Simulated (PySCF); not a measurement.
Run record for `C=C(C)CC(Cl)Cl`: KT2/def2-SVPD, energy threshold 1e-06 Eh, full TDDFT, 3 singlets.

Method: TDDFT KT2/def2-SVPD, vertical, gas phase, core orbitals frozen in the response (PySCF 2.14.0, density-fitted response routines). Geometry: GFN2-xTB. The command runs a driver script over a list of jobs; the input below is this job's line of settings and its coordinates in Å.

Command:
```bash
OMP_NUM_THREADS=1 python probes_run.py task.json out
```

Input:
```
{"job": {"kind": "uv", "xc": "KT2", "basis": "def2-SVPD", "nstates": 3, "ntriplets": 2, "tda": false, "scf": {"conv": 1e-06}}, "charge": 0, "multiplicity": 1}
C     -0.715093     0.885369     1.553718
C     -0.546553     0.112188     0.494142
C     -1.582900    -0.025500    -0.579372
C      0.717035    -0.688948     0.300020
C      1.510754    -0.208685    -0.904612
Cl     1.971269     1.499580    -0.709855
Cl     2.984485    -1.189739    -1.105316
H     -1.616699     1.454769     1.700625
H      0.040251     0.986441     2.313897
H     -1.263860     0.490065    -1.484460
H     -1.743140    -1.073148    -0.827885
H     -2.525948     0.408381    -0.260093
H      1.345237    -0.615437     1.188896
H      0.469708    -1.741514     0.136305
H      0.951042    -0.285832    -1.837919
```

Output:
```
final grid: 122512 points
cycle   1  E = -1125.4959449268  dE =  5.533e-01  |g| = 5.195e-01  |ddm| = 8.061e+00
cycle   2  E = -1125.4069978632  dE =  8.895e-02  |g| = 7.733e-01  |ddm| = 2.792e+00
cycle   3  E = -1125.5666389742  dE = -1.596e-01  |g| = 1.521e-01  |ddm| = 1.821e+00
cycle   4  E = -1125.5726065305  dE = -5.968e-03  |g| = 4.559e-02  |ddm| = 3.706e-01
cycle   5  E = -1125.5730570631  dE = -4.505e-04  |g| = 2.171e-02  |ddm| = 1.431e-01
cycle   6  E = -1125.5731724676  dE = -1.154e-04  |g| = 6.169e-03  |ddm| = 4.785e-02
cycle   7  E = -1125.5731827168  dE = -1.025e-05  |g| = 1.508e-03  |ddm| = 1.324e-02
cycle   8  E = -1125.5731833231  dE = -6.063e-07  |g| = 3.648e-04  |ddm| = 3.686e-03
converged SCF energy = -1125.5731833231

Static polarisability (au): isotropic 93.025, principal 79.948 87.669 111.457

Singlet excitations
state   eV       nm        f      main configurations
  1   5.2149    237.7   0.03054   H->L 0.82, H->L+1 0.16
  2   5.9684    207.7   0.00621   H->L+2 0.38, H->L+1 0.34, H-1->L 0.20
  3   6.0300    205.6   0.01127   H-2->L 0.48, H-1->L 0.45

Triplet excitations (Tamm-Dancoff, eV): 4.2561 5.3263
```

H and L stand for HOMO and LUMO; the number after each pair is its weight.

**Question.** How does the lowest singlet excitation compare with the HOMO–LUMO gap?

**Answer.** HOMO -6.44 eV and LUMO -1.50 eV give a gap of 4.94 eV; S1 at 5.21 eV lies 0.27 eV above it.

**Question.** Give the mean polarisability as a volume in Å³, and the ratio of the largest to the smallest principal value.

**Answer.** 93.025 au × 0.148185 = 13.78 Å³; 111.457/79.948 = 1.39.

In short: SCF converged in 8 cycles with 218 basis and 831 fitting functions; HOMO -6.44 eV, LUMO -1.50 eV; lowest singlet 5.21 eV; lowest triplet 4.26 eV (Tamm–Dancoff); mean polarisability 93.0 au.

**Question.** Estimate the wall time. Hardware: an Intel Xeon at 2.50 GHz with one thread (shared host). And the peak memory of the process?

**Answer.** About 86 s, with 0.74 GiB resident at the peak, the Python interpreter and its libraries included.

Conformer computed: `[CH2:1]=[C:2]([CH3:3])[CH2:4][CH:5]([Cl:6])[Cl:7]`: C1–C2–C4–C5 -114°, C2–C4–C5–Cl6 60°.

One conformer stands for the species.
